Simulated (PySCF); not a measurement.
All of these have the formula C4H10BNO. The calculation used TDDFT B3LYP/def2-SVPD, vertical, gas phase, core orbitals frozen in the response (PySCF). Geometries: PBE0-D3(BJ)/def2-SVP; one conformer of each isolated species. Triplets are in the Tamm–Dancoff approximation.

A. `C=C(C)COBN`
B. `C=CCOBNC`
C. `CB(C)NC(C)=O`
D. `CB(C)N(C)C=O`

Lowest singlet levels (six at most, fewer where fewer were computed) with oscillator strengths:

1. 4.99 eV (f 0.001); 6.30 eV (f 0.247); 6.68 eV (f 0.000); 6.70 eV (f 0.038); 6.92 eV (f 0.007); 6.97 eV (f 0.001); T1 4.53 eV
2. 6.43 eV (f 0.024); 6.70 eV (f 0.031); 6.91 eV (f 0.067); 7.03 eV (f 0.058); 7.10 eV (f 0.142); 7.28 eV (f 0.107)
3. 4.91 eV (f 0.001); 6.28 eV (f 0.013); 6.63 eV (f 0.000); 6.78 eV (f 0.287); 7.11 eV (f 0.001); 7.12 eV (f 0.001); T1 4.47 eV
4. 5.88 eV (f 0.032); 6.22 eV (f 0.013); 6.96 eV (f 0.261); 7.00 eV (f 0.086); 7.06 eV (f 0.044); 7.12 eV (f 0.022); T1 4.42 eV

Question: Which spectrum belongs to which structure?

Answer: 1 = D, 2 = A, 3 = C, 4 = B.
- A: S1 at 6.43 eV, HOMO→LUMO+1 (46%), HOMO→LUMO (45%); Löwdin shares by element: HOMO carbon 82% (atoms not listed hold the other 18%); LUMO carbon 52% or more, boron 9% (atoms not listed hold the other 39%); HOMO -7.07 and LUMO -0.08 eV.
- B: S1 at 5.88 eV, HOMO→LUMO (93%); Löwdin shares by element: HOMO nitrogen 47%, oxygen 15%, carbon 10% or more, boron 8% (atoms not listed hold the other 20%); LUMO carbon 70% or more, hydrogen 6% or more (atoms not listed hold the other 25%); HOMO -6.83 and LUMO -0.22 eV.
- C: S1 at 4.91 eV, HOMO→LUMO (96%); Löwdin shares by element: HOMO oxygen 64%, carbon 18% or more, nitrogen 6%; LUMO carbon 23% or more, boron 20%, oxygen 20%, nitrogen 10% (atoms not listed hold the other 26%); HOMO -7.28 and LUMO -0.79 eV.
- D: S1 at 4.99 eV, HOMO→LUMO (93%); Löwdin shares by element: HOMO oxygen 65%, carbon 12% or more, nitrogen 7%, hydrogen 6% or more; LUMO boron 25%, carbon 21% or more, oxygen 19%, nitrogen 9% (atoms not listed hold the other 26%); HOMO -7.52 and LUMO -1.00 eV.
C and D have S1 within 0.08 eV of each other; their strongest listed levels stand at 6.78 eV (f 0.287) and 6.30 eV (f 0.247).

Run times: 4 timed runs behind this (TDDFT B3LYP/def2-SVPD; inputs of 17 atoms) took 94 s to 4.6 min of wall time each, on one thread of Arm Neoverse N1 (where recorded). Some hosts were shared with other jobs.
